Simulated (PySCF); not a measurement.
Gas-phase equilibrium of 1 mol NF3, 1.5 mol H2O at 1600 K and 0.133 bar, among 26 species (NH, O2, F2, N2, O, NO, F, HO2, HOF, H2O, H, FO, H2O2, O3, HF, H2, N2H2, NH2OH, N, N2O, NH3, F2O, NO2, NF3, NH2, OH). Only gases are allowed; each row takes one source of thermochemistry for all species, and Cantera finds the minimum.

Energies from PySCF (xtb for GFN2), thermal terms from the rigid-rotor harmonic-oscillator model, ideal gas at 1 bar. Table values come from the NASA 1993 polynomials. † marks an energy on the PBE0/def2-TZVP geometry and frequencies; other levels use their own. MP2 and CCSD(T) freeze the core. 6-31G* has spherical d functions here. Open shells (unrestricted) among the columns below: O2 (multiplicity 3), NO (multiplicity 2, electronic degeneracy 4), F (multiplicity 2, electronic degeneracy 6), NO2 (multiplicity 2); the rest are closed-shell singlets. GFN2 has no spin-polarisation term. Spin-orbit splitting is ignored; it lowers the true energy and changes the entropy of NO, F. B3LYP is the form with VWN-RPA correlation. MP2 isn't extrapolated to the basis-set limit. CCSD(T) isn't extrapolated to the basis-set limit. The harmonic model lacks anharmonicity and excited electronic states, which grow with temperature; levels with a mode under 35 cm⁻¹ are left out.

Molecules larger than those listed are left out. Also missing: (HF)n, which can matter at low temperature or high pressure. Table species left out: FO2, HNO, HNO2, HNO3, H2F2, H3F3, H4F4, NF, NF2, NO3, N2H4.

Mole fractions:

```
thermochemistry    x HF    x O2   x NO2    x N2   x N2O      x F    x H2O     x NO
-----------------  ----  ------  ------  ------  ------  -------  -------  -------
table              0.71    0.18  9.2e-7    0.12  5.8e-9  0.00012   5.5e-5  0.00068
B3LYP/6-31G*       0.71    0.18  1.6e-6    0.12  1.7e-8  0.00035  0.00016  0.00092
BLYP/def2-TZVP†    0.71    0.18  5.6e-6    0.12  4.2e-8   7.0e-5   3.3e-5  0.00083
CCSD(T)/def2-SVP†  0.71    0.18  2.9e-7    0.12  1.8e-9  0.00039  0.00018  0.00093
GFN2-xTB           0.77  4.5e-5    0.17  2.1e-6   0.045   0.0092   0.0046   1.5e-5
MP2/def2-TZVPP†    0.71    0.18  1.8e-6    0.12  2.7e-8   6.0e-5   2.9e-5  0.00029
PBE0/def2-TZVP     0.71    0.18  3.1e-6    0.12  3.5e-8  0.00016   7.3e-5  0.00078
```
The most sensitive of these is N2O: it spans a factor of 10^7.4 over these rows; at this temperature one factor of ten is RT ln 10 = 31 kJ/mol.
